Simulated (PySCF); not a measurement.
Ra(81+) (radium, charge +81) across methods

[He] 2s2 2p3, high-spin 4S determinant. All numbers are calculated (PySCF 2.14, the non-relativistic Hamiltonian (point nucleus), in an even-tempered Gaussian basis (17 s from 68 bohr⁻², ratio 2.2; 10 p from 88 bohr⁻², ratio 2.2; 5 d from 320 bohr⁻², ratio 2.4; 5 f from 490 bohr⁻², ratio 2.4; 4 g from 730 bohr⁻², ratio 2.4)).

```json
{"method": "PBE", "E (hartree)": "-12204.95", "mean ε 2s α (eV)": "-23883.5", "mean ε 2s β (eV)": "-23782.8", "mean ε 2p α (eV)": "-23581.8", "Σ⟨r²⟩ (bohr²)": "0.02478", "⟨S²⟩": "3.750"}
{"method": "PBE0", "E (hartree)": "-12205.23", "mean ε 2s α (eV)": "-23942.1", "mean ε 2s β (eV)": "-23815.0", "mean ε 2p α (eV)": "-23631.6", "Σ⟨r²⟩ (bohr²)": "0.02477", "⟨S²⟩": "3.750"}
{"method": "r2SCAN", "E (hartree)": "-12205.85", "mean ε 2s α (eV)": "-23918.0", "mean ε 2s β (eV)": "-23790.5", "mean ε 2p α (eV)": "-23606.8", "Σ⟨r²⟩ (bohr²)": "0.02477", "⟨S²⟩": "3.750"}
{"method": "B3LYP", "E (hartree)": "-12205.22", "mean ε 2s α (eV)": "-23930.4", "mean ε 2s β (eV)": "-23808.9", "mean ε 2p α (eV)": "-23622.6", "Σ⟨r²⟩ (bohr²)": "0.02477", "⟨S²⟩": "3.750"}
{"method": "PBEsol", "E (hartree)": "-12201.49", "mean ε 2s α (eV)": "-23878.1", "mean ε 2s β (eV)": "-23776.5", "mean ε 2p α (eV)": "-23578.0", "Σ⟨r²⟩ (bohr²)": "0.02478", "⟨S²⟩": "3.750"}
{"method": "UHF", "E (hartree)": "-12205.85576", "mean ε 2s α (eV)": "-24116.6", "mean ε 2s β (eV)": "-23909.1", "mean ε 2p α (eV)": "-23780.1", "Σ⟨r²⟩ (bohr²)": "0.02476", "⟨S²⟩": "3.750"}
```

Problem. Estimate the same row for LDA.

Solution. E (hartree) = -12196.37; mean ε 2s α (eV) = -23870.5; mean ε 2s β (eV) = -23769.4; mean ε 2p α (eV) = -23573.9; Σ⟨r²⟩ (bohr²) = 0.02479; ⟨S²⟩ = 3.750.

A non-relativistic calculation at this Z misses sizeable relativistic shifts. Spin-orbit coupling, which splits the p, d and f shells strongly at this Z, is absent. Spin-orbit coupling is strong in this species (close to jj coupling), so the high-spin LS determinant is a model state, not a physical level.
